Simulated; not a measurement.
Reaction (formal exchange of groups at a B–B bond): `CB([SiH3])BS` + `CCO` → `CCBS` + `CB(O)[SiH3]`

Isolated molecules relaxed with PBE0-D4/def2-TZVP; ΔE leaves out vibrations. CCSD(T)/CBS is the MP2 limit (def2-TZVPP, def2-QZVPP) plus CCSD(T) − MP2 in def2-TZVPP, frozen cores. This one scheme is used for every species. Each species was taken in one conformer, which may not be the lowest.

`CB([SiH3])BS`:

Z-matrix (Å, degrees):
```
C
B 1 1.563
H 1 1.092 2 115.6
H 1 1.104 2 103.4 3 -114.9
H 1 1.092 2 115.2 3 130.0
Si 2 2.029 1 118.1 3 24.1
B 2 1.648 1 124.5 3 -157.3
H 6 1.494 2 106.7 1 -84.5
H 6 1.492 2 111.6 1 32.5
H 6 1.489 2 114.9 1 156.2
S 7 1.778 2 124.4 1 -86.1
H 7 1.199 2 123.1 1 96.5
H 11 1.346 7 100.4 2 1.9
```

`CCO`:

Z-matrix (Å, degrees):
```
C
C 1 1.513
H 1 1.092 2 110.6
H 1 1.093 2 110.8 3 120.4
H 1 1.095 2 111.1 3 -120.1
O 2 1.413 1 112.9 3 56.8
H 2 1.099 1 110.2 3 -178.8
H 2 1.093 1 110.3 3 -60.9
H 6 0.961 2 108.2 1 58.8
```

`CCBS`:

```xyz
11

C    -0.620   -0.649   -1.193
C     0.415    0.054   -0.314
B     0.116   -0.034    1.216
S     0.333    1.287    2.386
H    -1.599   -0.169   -1.114
H    -0.745   -1.693   -0.896
H    -0.330   -0.633   -2.246
H     1.387   -0.446   -0.446
H     0.568    1.085   -0.649
H    -0.269   -1.052    1.716
H     0.745    2.249    1.540
```

`CB(O)[SiH3]`:

Z-matrix (Å, degrees):
```
C
B 1 1.563
H 1 1.096 2 110.5
H 1 1.096 2 110.5 3 116.3
H 1 1.093 2 112.8 3 -121.8
O 2 1.359 1 117.7 3 121.7
Si 2 2.044 1 122.0 3 -58.3
H 6 0.961 2 114.0 1 -180.0
H 7 1.491 2 111.4 1 60.2
H 7 1.495 2 111.4 1 -179.7
H 7 1.491 2 111.5 1 -59.6
```

```json
{"species": "`CB([SiH3])BS`", "SCS-MP2/def2-TZVPP energy (Eh)": "-779.10636"}
{"species": "`CCO`", "SCS-MP2/def2-TZVPP energy (Eh)": "-154.75003"}
{"species": "`CCBS`", "SCS-MP2/def2-TZVPP energy (Eh)": "-502.74938"}
{"species": "`CB(O)[SiH3]`", "SCS-MP2/def2-TZVPP energy (Eh)": "-431.19424"}
```

Problem. Work out ΔE.

Solution. ΔE = (-502.74938) + (-431.19424) − (-779.10636) − (-154.75003) = -0.08723 Eh = -229.0 kJ/mol. CCSD(T)/CBS gives -223.9 kJ/mol.

Largest T1 diagnostic among the species: 0.014.

From PBE to PBE0 (25 % exact exchange), in def2-TZVPP and without D4, ΔE moves by −3.5 kJ/mol.

Wall times of runs on species here (9 to 13 atoms): PBE0-D4/def2-TZVPP single point (4 runs), 2.2 to 4.3 s each on 2 to 4 threads; CCSD(T)/def2-QZVPP single point, 19 s on one NVIDIA H100 GPU, with 2 threads; MP2/def2-QZVPP single point (3 runs), 15 to 36 s each on 2 to 4 threads; PBE0-D4/def2-TZVP relaxation (4 runs), 14 s to 2 min each on 2 to 4 threads; CCSD(T)/def2-TZVPP single point (4 runs), 2.9 s to 4.9 min each on 2 to 4 threads, plus one NVIDIA H100 GPU for one of the runs; PBE0-D4/def2-TZVP vibrational analysis (3 runs), 63 s to 4.3 min each on 2 threads. They ran on Arm Neoverse V1 or Intel Xeon Platinum 8259CL (where recorded). Some hosts and some GPUs were shared with other jobs. The program was a development build.
